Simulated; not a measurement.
C₃H₈N, SMILES [CH2]C(C)N, multiplicity 2.

The structure is a stationary point at PBE0-D3(BJ)/def2-SVP. The isomer is the one that the SMILES or the coordinates give; other isomers of the formula were not compared. One conformer was computed; it need not be the lowest.

Two levels are set side by side: PBE/def2-TZVPD and CAM-B3LYP/def2-TZVPD. Energy differences of separate SCF runs at the same geometry; the states with an electron removed or added have multiplicity 1 and 1. Differences are taken from unrounded values.

| quantity | PBE |
|---|---|
| vertical ionisation energy (eV) | 8.01 |

Question: These are the PBE values. What does CAM-B3LYP give? (The exact figures need the calculation; the answer reports its results.)

Answer: 
```json
[
 {"quantity": "vertical ionisation energy (eV)", "CAM-B3LYP": "8.41", "PBE minus CAM-B3LYP": "-0.41"}
]
```
